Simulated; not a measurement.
All-electron atom: Md XCIV in [He] 2s2 2p4 (the NIST ground configuration).

Calculated with a radial shooting solver on a logarithmic mesh with Libxc functionals: scalar-relativistic Kohn-Sham, SCAN, spin-polarised, spherical densities, finite nucleus; open shells are filled with parallel spins first (spin-orbit coupling, left out, can overturn this in heavy ions); meta-GGA in the generalised Kohn-Sham scheme; Fermi nuclear charge, rms radius 5.89 fm (estimated from 0.836 A^(1/3) + 0.57 fm).

Energy parts (Ry):
part                       energy
total                 -40306.3559
kinetic                54514.9928
electron-nucleus      -96143.5423
Hartree                 1672.9929
exchange-correlation    -350.7992

Orbitals (lengths in bohr, moments of r in powers of bohr):
| orbital | occ. | eigenvalue (Ry) | <r> | <1/r> | <r^4> |
|---|---|---|---|---|---|
| 1s up | 1 | -11608.37 | 0.01179 | 146.9 | 1.161e-07 |
| 1s down | 1 | -11603.67 | 0.01178 | 147.0 | 1.159e-07 |
| 2s up | 1 | -2871.373 | 0.04855 | 35.44 | 0.00001388 |
| 2s down | 1 | -2863.680 | 0.04860 | 35.38 | 0.00001394 |
| 2p up | 3 | -2456.254 | 0.04621 | 27.91 | 0.00001347 |
| 2p down | 1 | -2447.557 | 0.04628 | 27.87 | 0.00001356 |

The highest occupied level is 2p down at -33301 eV. Spin moment in Bohr magnetons: 2. For comparison, the ionisation energy in NIST's Atomic Spectra Database is 32000 eV (theoretical). In exact Kohn-Sham theory the highest level is minus the ionisation energy, but local and semilocal functionals leave it too shallow, through self-interaction and a potential that decays too fast; potentials with the right tail come closer.

The calculation behind this took 0.09 s of wall time on one thread (processor not recorded).
